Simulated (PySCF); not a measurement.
The PySCF input:
```python
from pyscf import gto, scf, dft

mol = gto.M(
    atom='''
Te   -0.023031   -0.209987    0.253846
F    -1.856372   -0.224882   -0.590067
F     0.033905    1.304084   -0.929301
F     1.955536    0.134055    0.052703
''',
    basis='sto-3g',
    charge=0,
    spin=1,
    verbose=4,
)

mf = dft.UKS(mol)
mf.xc = 'b97m_v'
mf.kernel()
```

What does this run give for the HOMO energy, nuclear repulsion energy, <S^2>, total energy, Mulliken (on the basis functions themselves) charges in atom order, number of basis functions?


* **HOMO energy**: -2.43 eV
* **nuclear repulsion energy**: 420.2001 Eh
* **<S^2>**: 0.753
* **total energy**: -6843.9356 Eh
* **Mulliken (on the basis functions themselves) charges in atom order**: Te1 0.57, F2 -0.18, F3 -0.21, F4 -0.18
* **number of basis functions**: 42

These values belong to the state on which the SCF converged, which isn't shown to be the lowest.

Roughly what does it cost on one core?

about 50 core-seconds (a rough figure).
